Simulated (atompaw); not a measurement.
**Pt (Z = 78): PAW (atompaw) pseudisation with PBE, non-relativistic reference atom.**

platinum, PAW, made with atompaw 4.2.0.5 (PBE, non-relativistic). Core [Xe] 4f14, reference 5d9 6s0.5 6p0 (charge +0.5). Waves: 6s (bound); 6s channel at -0.15 Ry; 6p (bound, empty); 6p channel at 0.5 Ry; 5d (bound); 5d channel at -0.25 Ry. Local part: troulliermartins scheme with l = 3 at 0.5 Ry, radius 2.35 bohr. Core correction: smooth core density matched at 2.70 bohr. Augmentation charge: sinc compensation charge, radius 2.75 bohr; PAW radius 3.00 bohr; waves and projectors: bloechl.

All-electron outer shells of the reference configuration (PBE, non-relativistic, ld1.x):

```
shell  level (eV)  outermost node (bohr)  outermost maximum (bohr)
   5p      -54.69                   0.55                      1.02
   5d      -10.85                   0.58                      1.24
   6s       -7.16                   1.27                      2.67
   6p       -3.36                   1.42                      3.51
```

**Question.** Does this generation succeed?

**Answer.** No. atompaw 4.2.0.5 stopped with "atompaw: The overlap operator has at least one negative eigenvalue!": the overlap operator built from these waves and projectors is not positive definite.

The atompaw run behind this lasted 0.39 s of wall time on one thread (processor not recorded).
